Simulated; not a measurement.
Spin polarisation of the 5f6 shell in the plutonium ion Pu2+. Start: [Rn] 5f(up 3, down 3); electrons of 5f are moved from spin down to spin up, other shells keep equal spins. Calculated with a radial shooting solver on a logarithmic mesh with Libxc functionals: scalar-relativistic Kohn-Sham, PBEsol, spin-polarised, spherical densities, point nucleus.

\begin{tabular}{lrrrr}
moment (Bohr magnetons) & E - E(0) (eV) & e(5f up) (eV) & e(5f down) (eV) & 6p down minus up (eV) \\ \hline
0 & 0.000 & -15.229 & -15.229 & 0.000 \\
1 & -0.129 & -15.475 & -14.958 & 0.409 \\
2 & -0.517 & -15.696 & -14.662 & 0.820 \\
3 & -1.163 & -15.891 & -14.340 & 1.233 \\
4 & -2.069 & -16.061 & -13.991 & 1.649 \\
5 & -3.234 & -16.203 & -13.615 & 2.070 \\
6 & -4.659 & -16.317 & -13.208 & 2.496 \\
\end{tabular}

At moment 6 the spin-polarisation energy is -4.659 eV and the 5f exchange splitting 3.109 eV, that is 0.518 eV per Bohr magneton; E = -I m^2/4 would give I = 0.518 eV.

Time and hardware: 7 timed runs behind this took 0.48 to 0.49 s of wall time each (median 0.49 s), on one thread (processor not recorded).
